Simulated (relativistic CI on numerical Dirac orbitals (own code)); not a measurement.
Computed by Dirac-Coulomb-Breit CI, separate exchange-only KLI orbitals for each configuration, model QED (radiative potential, 1s self-energy scaled to tabulated hydrogen-like ionisation energies), unscaled Slater integrals (own radial code, finite nucleus).

The strongest absorption lines from the ground level of an ion, among the configurations computed and to levels below about 419 eV (vacuum wavelength in Å, gf): 36.759 (1.8), 36.941 (3.2), 37.057 (1.3), 37.147 (2), 37.699 (1.6), 40.772 (0.59), 44.800 (0.48), 45.705 (0.44).

(1) Which ion is it?
A. Ra51+
B. Ra47+
C. Cm57+
D. Ra49+

Answers

(1) D. Ra49+ has 39 electrons and the ground level 4s²4p⁶4d³ ⁴F3/2; the strongest line goes to 4s²4p⁶4d²4f ⁴G°5/2. The pattern of lines fixes the number of electrons, and along that sequence the line energies rise steadily with the charge (about as its square where n changes within one kind of shell, about linearly where n is kept but much faster in heavy ions where fine structure, which grows about as Z⁴, sets the gap, and irregularly where shells cross), which fixes Z. Configurations outside the model, such as inner-shell arrays, can give stronger lines. At this charge energies of transitions that change n are usually good to better than 1 %, and those within a shell (Δn = 0) to a few per cent.

LS names give the leading component of a level, which can be under half, so a name can repeat, a term be missing and a line seem to break the LS rules.

Time and hardware: the calculation behind this took 2.8 s of wall time on one thread of Arm Neoverse N1. The host was shared with other jobs, which can slow a run.
